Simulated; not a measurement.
Results of a calculation; reference values are marked as such.
Es+, configuration [Rn] 5f11 7s1. Code: a radial shooting solver on a logarithmic mesh with Libxc functionals. Model: Dirac Kohn-Sham, LDA (Slater exchange, Perdew-Wang correlation), spin-unpolarised, spherical densities, point nucleus; open shells are shared between the two j in proportion to 2j + 1; speed of light set to 13703.6 atomic units (100 times the physical value, a model run).

Spin-orbit splittings of the eigenvalues, e(l+1/2) - e(l-1/2), with zeta = 2 splitting/(2l+1) and mean radii in bohr:

| shell | occ. | splitting (eV) | zeta (eV) | <r> j=l-1/2 | <r> j=l+1/2 |
|---|---|---|---|---|---|
| 2p | 6 | 0.3731 | 0.2487 | 0.05369 | 0.05369 |
| 3p | 6 | 0.08564 | 0.05709 | 0.1493 | 0.1493 |
| 3d | 10 | 0.02420 | 0.009682 | 0.1290 | 0.1290 |
| 4p | 6 | 0.02289 | 0.01526 | 0.3306 | 0.3306 |
| 4d | 10 | 0.005968 | 0.002387 | 0.3240 | 0.3240 |
| 4f | 14 | 0.001842 | 0.0005263 | 0.3057 | 0.3057 |
| 5p | 6 | 0.005837 | 0.003892 | 0.6964 | 0.6964 |
| 5d | 10 | 0.001286 | 0.0005145 | 0.7613 | 0.7613 |
| 5f | 11 | 0.0002138 | 0.00006109 | 1.053 | 1.053 |
| 6p | 6 | 0.0008160 | 0.0005440 | 1.747 | 1.747 |

Cost: the calculation behind this needed 0.18 s on one thread (processor not recorded).
